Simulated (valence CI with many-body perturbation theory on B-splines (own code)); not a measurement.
At78+: electric-dipole lines

Calculated by configuration interaction combined with many-body perturbation theory (CI+MBPT): five valence electrons over a frozen Dirac-Fock core [He], a basis of 11 s, 11 p, 10 d, 8 f, 5 g, 2 h functions for each j, with the one-electron correlation potential Σ1 (screened to all orders), the two-electron term Σ2, the three-electron term Σ3, Breit, model QED; selected single and double excitations, second order for the rest, scaled by the run's own slope (own B-spline code, finite nucleus).

No measured spectrum was set against this ion. As an estimate, large intervals hold to a few tenths of a per cent, small ones and those within an open d or f shell to about a per cent. Among the levels kept, up to 7900 cm⁻¹ of a level comes from second order outside the variational space, and about a tenth of that is noise between levels of different J, which matters for small intervals.

Lines 1 to 50 of 600 in falling wavelength, among levels below 1391.3 Ry, chosen from the strongest by gf and those to the six lowest levels. Wavelengths and rates use the calculated energies. Electric multipoles are in the length gauge with retardation, E1 and E2 with the static RPA response of the core. Weak lines are less certain than strong ones. Lines between different terms over intervals too small for the method are left out, as are lines whose strength nearly cancels. The highest levels of a list are the least certain.

Levels are named by their leading jj configuration (3d3/2^4 stands for four electrons in 3d with j = 3/2), which in mixed levels can hold well under half, so a name can repeat and another be missing. Letters in brackets count levels of one name in rising energy.

| λ vac (Å) | Upper | Lower | A (s⁻¹) | log gf | Branch % |
| --- | --- | --- | --- | --- | --- |
| 209.8 | (2s^2 2p1/2^2 4f7/2) J=7/2 | (2s^2 2p1/2^2 4d5/2) J=5/2 | 3.75e+09 | -0.70 | 0.0 |
| 114.4 | (2s^2 2p1/2^2 4f5/2) J=5/2 | (2s^2 2p1/2^2 4d3/2) J=3/2 | 2.15e+10 | -0.60 | 0.0 |
| 95.98 | (2s^2 2p1/2^2 4d5/2) J=5/2 | (2s^2 2p1/2^2 4p3/2) J=3/2 | 6.09e+10 | -0.30 | 0.0 |
| 66.10 | (2s^2 2p1/2^2 5d3/2) J=3/2 | (2s^2 2p1/2^2 5p1/2) J=1/2 | 4.12e+11 | 0.03 | 0.2 |
| 65.97 | (2s 2p1/2 2p3/2^2 3p1/2) J=5/2 [b] | (2s 2p1/2 2p3/2^2 3s) J=7/2 | 3.09e+10 | -0.92 | 0.0 |
| 63.64 | (2s^2 2p1/2^2 5p3/2) J=3/2 | (2s^2 2p1/2^2 5s) J=1/2 | 4.98e+11 | 0.08 | 0.6 |
| 41.58 | (2s^2 2p3/2^2 3d5/2) J=5/2 [a] | (2s^2 2p3/2^2 3p3/2) J=3/2 [a] | 8.81e+10 | -0.86 | 0.0 |
| 41.52 | (2s 2p1/2 2p3/2^2 3d5/2) J=5/2 [f] | (2s 2p1/2 2p3/2^2 3p3/2) J=3/2 [f] | 1.14e+11 | -0.75 | 0.0 |
| 41.43 | (2s 2p1/2^2 2p3/2 3d5/2) J=5/2 [a] | (2s 2p1/2^2 2p3/2 3p3/2) J=5/2 [a] | 6.57e+10 | -0.99 | 0.0 |
| 41.39 | (2s 2p1/2 2p3/2^2 3d5/2) J=7/2 [b] | (2s 2p1/2 2p3/2^2 3p3/2) J=5/2 [b] | 9.18e+10 | -0.72 | 0.0 |
| 40.92 | (2s 2p1/2^2 2p3/2 3d5/2) J=9/2 | (2s 2p1/2^2 2p3/2 3p3/2) J=7/2 | 1.92e+11 | -0.32 | 40.6 |
| 40.73 | (2s 2p1/2 2p3/2^2 3d5/2) J=7/2 [e] | (2s 2p1/2 2p3/2^2 3p3/2) J=5/2 [e] | 1.59e+11 | -0.50 | 0.0 |
| 40.66 | (2s 2p1/2^2 2p3/2 3d5/2) J=3/2 [b] | (2s 2p1/2^2 2p3/2 3p3/2) J=1/2 [b] | 1.34e+11 | -0.88 | 0.0 |
| 40.64 | (2s 2p1/2 2p3/2^2 3d5/2) J=11/2 | (2s 2p1/2 2p3/2^2 3p3/2) J=9/2 | 1.98e+11 | -0.23 | 1.9 |
| 40.62 | (2s 2p1/2^2 2p3/2 3d5/2) J=7/2 [a] | (2s 2p1/2^2 2p3/2 3p3/2) J=5/2 [a] | 1.57e+11 | -0.51 | 0.0 |
| 40.28 | (2s 2p1/2^2 2p3/2 3d5/2) J=5/2 [b] | (2s 2p1/2^2 2p3/2 3p3/2) J=3/2 [b] | 1.63e+11 | -0.62 | 0.0 |
| 40.22 | (2s^2 2p1/2 2p3/2 3d5/2) J=7/2 [b] | (2s^2 2p1/2 2p3/2 3p3/2) J=5/2 [b] | 1.45e+11 | -0.55 | 0.0 |
| 40.22 | (2s 2p1/2 2p3/2^2 3d5/2) J=9/2 [b] | (2s 2p1/2 2p3/2^2 3p3/2) J=7/2 [b] | 1.54e+11 | -0.43 | 0.7 |
| 40.22 | (2s^2 2p1/2 2p3/2 3d5/2) J=5/2 [b] | (2s^2 2p1/2 2p3/2 3p3/2) J=3/2 [b] | 9.76e+10 | -0.85 | 0.0 |
| 40.11 | (2s^2 2p1/2 2p3/2 3d5/2) J=7/2 [a] | (2s^2 2p1/2 2p3/2 3p3/2) J=5/2 [a] | 1.62e+11 | -0.51 | 0.3 |
| 40.11 | (2s 2p1/2 2p3/2^2 3d5/2) J=5/2 [d] | (2s 2p1/2 2p3/2^2 3p3/2) J=3/2 [d] | 1.30e+11 | -0.73 | 0.0 |
| 40.03 | (2s 2p1/2 2p3/2^2 3d5/2) J=9/2 [a] | (2s 2p1/2 2p3/2^2 3p3/2) J=7/2 [a] | 1.54e+11 | -0.43 | 1.2 |
| 39.99 | (2s 2p1/2 2p3/2^2 3d5/2) J=7/2 [a] | (2s 2p1/2 2p3/2^2 3p3/2) J=5/2 [a] | 1.46e+11 | -0.55 | 0.1 |
| 39.96 | (2s^2 2p3/2^2 3d5/2) J=9/2 | (2s^2 2p3/2^2 3p3/2) J=7/2 | 1.42e+11 | -0.47 | 5.9 |
| 39.86 | (2s 2p1/2 2p3/2^2 3d5/2) J=7/2 [c] | (2s 2p1/2 2p3/2^2 3p3/2) J=5/2 [c] | 1.74e+11 | -0.48 | 0.1 |
| 39.84 | (2s 2p1/2^2 2p3/2 3d5/2) J=7/2 [b] | (2s 2p1/2^2 2p3/2 3p3/2) J=5/2 [b] | 1.99e+11 | -0.42 | 0.0 |
| 39.78 | (2s 2p1/2 2p3/2^2 3d5/2) J=7/2 [d] | (2s 2p1/2 2p3/2^2 3p3/2) J=5/2 [d] | 1.55e+11 | -0.53 | 0.0 |
| 39.72 | (2s^2 2p3/2^2 3d5/2) J=5/2 [b] | (2s^2 2p3/2^2 3p3/2) J=3/2 [b] | 1.55e+11 | -0.66 | 0.0 |
| 39.62 | (2s^2 2p1/2^2 3d5/2) J=5/2 | (2s^2 2p1/2^2 3p3/2) J=3/2 | 1.99e+11 | -0.55 | 0.0 |
| 39.54 | (2s^2 2p3/2^2 3d5/2) J=7/2 | (2s^2 2p3/2^2 3p3/2) J=5/2 | 1.14e+11 | -0.67 | 2.1 |
| 39.47 | (2s^2 2p1/2 2p3/2 3d5/2) J=9/2 | (2s^2 2p1/2 2p3/2 3p3/2) J=7/2 | 1.99e+11 | -0.33 | 40.3 |
| 39.47 | (2s 2p1/2 2p3/2^2 3d5/2) J=5/2 [b] | (2s 2p1/2 2p3/2^2 3p3/2) J=5/2 [b] | 9.87e+10 | -0.86 | 0.0 |
| 39.47 | (2s 2p1/2 2p3/2^2 3d5/2) J=5/2 [c] | (2s 2p1/2 2p3/2^2 3p3/2) J=3/2 [c] | 1.94e+11 | -0.57 | 0.0 |
| 39.32 | (2s 2p1/2 2p3/2^2 3d5/2) J=9/2 [c] | (2s 2p1/2 2p3/2^2 3p3/2) J=7/2 [c] | 2.06e+11 | -0.32 | 0.2 |
| 39.06 | (2s 2p1/2 2p3/2^2 3d5/2) J=3/2 [d] | (2s 2p1/2 2p3/2^2 3p3/2) J=1/2 [c] | 1.40e+11 | -0.89 | 0.0 |
| 39.01 | (2s 2p1/2 2p3/2^2 3d5/2) J=5/2 [e] | (2s 2p1/2 2p3/2^2 3p3/2) J=3/2 [e] | 1.49e+11 | -0.69 | 0.0 |
| 38.63 | (2s 2p1/2^2 2p3/2 3d5/2) J=5/2 [a] | (2s 2p1/2^2 2p3/2 3p3/2) J=3/2 [a] | 1.30e+11 | -0.76 | 0.0 |
| 38.29 | (2s^2 2p1/2 2p3/2 3d5/2) J=5/2 [a] | (2s^2 2p1/2 2p3/2 3p3/2) J=3/2 [a] | 1.43e+11 | -0.73 | 0.0 |
| 38.01 | (2s^2 2p1/2 2p3/2 3d5/2) J=3/2 [a] | (2s^2 2p1/2 2p3/2 3p3/2) J=1/2 [a] | 1.20e+11 | -0.98 | 0.0 |
| 36.60 | (2s 2p1/2^2 2p3/2 3d5/2) J=3/2 [a] | (2s 2p1/2^2 2p3/2 3p3/2) J=3/2 [a] | 1.29e+11 | -0.98 | 0.0 |
| 36.49 | (2s 2p1/2 2p3/2^2 3d5/2) J=3/2 [c] | (2s 2p1/2 2p3/2^2 3p3/2) J=1/2 [b] | 1.29e+11 | -0.99 | 0.0 |
| 35.81 | (2s 2p1/2 2p3/2^2 3d5/2) J=7/2 [b] | (2s 2p1/2 2p3/2^2 3p3/2) J=7/2 [b] | 9.92e+10 | -0.82 | 0.0 |
| 35.10 | (2s 2p1/2 2p3/2^2 3p3/2) J=9/2 | (2s^2 2p3/2^2 3p3/2) J=7/2 | 1.03e+11 | -0.72 | 0.5 |
| 34.89 | (2s 2p1/2 2p3/2^2 3d5/2) J=5/2 [a] | (2s 2p1/2 2p3/2^2 3p3/2) J=5/2 [a] | 1.03e+11 | -0.95 | 0.0 |
| 34.41 | (2s^2 2p3/2^2 3d5/2) J=5/2 [a] | (2s^2 2p3/2^2 3p3/2) J=5/2 | 1.16e+11 | -0.91 | 0.0 |
| 33.08 | (2s^2 2p1/2^2 4d3/2) J=3/2 | (2s^2 2p1/2^2 4p1/2) J=1/2 | 1.19e+12 | -0.11 | 0.3 |
| 32.04 | (2s^2 2p1/2^2 4p3/2) J=3/2 | (2s^2 2p1/2^2 4s) J=1/2 | 1.53e+12 | -0.03 | 1.5 |
| 31.66 | (2s 2p1/2^2 2p3/2 3p3/2) J=7/2 | (2s^2 2p1/2 2p3/2 3p3/2) J=5/2 [a] | 8.70e+10 | -0.98 | 0.1 |
| 30.00 | (2s 2p1/2^2 2p3/2^2) J=5/2 | (2s^2 2p1/2 2p3/2^2) J=5/2 | 2.98e+10 | -1.62 | 0.2 |
| 29.43 | (2p1/2^2 2p3/2^2 3p3/2) J=7/2 | (2s 2p1/2 2p3/2^2 3p3/2) J=5/2 [c] | 1.05e+11 | -0.96 | 0.0 |

Problem. How does gf follow from A for the line at 40.28 Å?

Solution. gf = 1.4992 × (2J+1)_upper × A / σ², with σ = 2482414 cm⁻¹ and 2J+1 = 6: gf = 0.238.

Timing: the calculation behind this needed 1.9 min (wall time) on one thread of Arm Neoverse V2. The host was shared, so the time is rough.
